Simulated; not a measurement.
`N[SiH](N)F` + `BC=C` → `B/C=C\[SiH](N)F` + NH₃  (formal exchange of groups at the Si–N bond)

Isolated molecules relaxed with PBE0-D4/def2-TZVP; ΔE leaves out vibrations. CCSD(T)/CBS is the MP2 limit (def2-TZVPP, def2-QZVPP) plus CCSD(T) − MP2 in def2-TZVPP, frozen cores. This one scheme is used for every species. Each species was taken in one conformer, which may not be the lowest.

`N[SiH](N)F`:

Cartesian coordinates in Å:
```
N -0.582 -0.045 -1.318
Si -0.160 0.467 0.247
N 0.795 -0.742 0.949
F 0.551 1.884 0.005
H -0.847 0.618 -2.026
H -0.976 -0.956 -1.480
H -1.239 0.757 1.221
H 0.893 -0.819 1.947
H 1.564 -1.165 0.455
```

`BC=C`:

```xyz
8

B     0.280   -0.469    1.163
C     0.317    0.451   -0.065
C    -0.465    0.203   -1.124
H    -0.462   -1.410    1.155
H     0.967   -0.273    2.123
H     0.971    1.320   -0.111
H    -1.136   -0.651   -1.128
H    -0.471    0.828   -2.014
```

`B/C=C\[SiH](N)F`:

Z-matrix (Å, degrees):
```
Si
N 1 1.701
F 1 1.605 2 113.6
C 1 1.868 2 106.2 3 -118.4
H 1 1.477 2 107.5 3 117.1
H 2 1.007 1 121.0 3 -76.5
H 2 1.007 1 121.9 3 74.4
C 4 1.347 1 125.7 2 -171.0
H 4 1.093 1 116.1 2 8.3
B 8 1.539 4 122.1 1 -3.3
H 8 1.090 4 117.7 1 179.4
H 10 1.197 8 119.6 4 9.4
H 10 1.196 8 121.5 4 -170.2
```

NH₃:

Cartesian coordinates in Å:
```
N 0.039 0.277 -0.031
H 0.828 -0.165 0.425
H -0.780 0.075 0.528
H -0.087 -0.187 -0.922
```

| species | MP2/def2-QZVPP energy (Eh) |
| --- | --- |
| `N[SiH](N)F` | -501.32663 |
| `BC=C` | -103.78725 |
| `B/C=C\[SiH](N)F` | -548.60812 |
| NH₃ | -56.47584 |

(1) Work out ΔE.

Largest T1 diagnostic among the species: 0.011.

Answers

(1) ΔE = (-548.60812) + (-56.47584) − (-501.32663) − (-103.78725) = 0.02992 Eh = +78.6 kJ/mol. CCSD(T)/CBS gives +76.9 kJ/mol.

From PBE to PBE0 (25 % exact exchange), in def2-TZVPP and without D4, ΔE moves by +5.1 kJ/mol. The D4 term adds −7.1 kJ/mol with B3LYP and −4.2 kJ/mol with PBE0; it sums over pairs of atoms, weighted by their polarisabilities, and B3LYP, whose exchange is more repulsive, gets the larger term.

B3LYP here is the variant with VWN-RPA as its local correlation; programs differ in this.

Wall times of runs on species here (4 to 13 atoms): PBE0-D4/def2-TZVPP single point (4 runs), 0.46 to 3.8 s each on 2 to 4 threads; CCSD(T)/def2-QZVPP single point, 10 s on 2 threads; PBE0-D4/def2-TZVP relaxation (4 runs), 2.4 to 46 s each on 2 to 4 threads; MP2/def2-QZVPP single point (3 runs), 17 to 36 s each on 2 to 4 threads; CCSD(T)/def2-TZVPP single point (4 runs), 1.6 s to 15 min each on 2 to 4 threads; PBE0-D4/def2-TZVP vibrational analysis (3 runs), 7.5 s to 1.8 min each on 2 threads. They ran on AMD EPYC 7R13 or Arm Neoverse V1 (where recorded). Some hosts were shared, and the program was a development build.
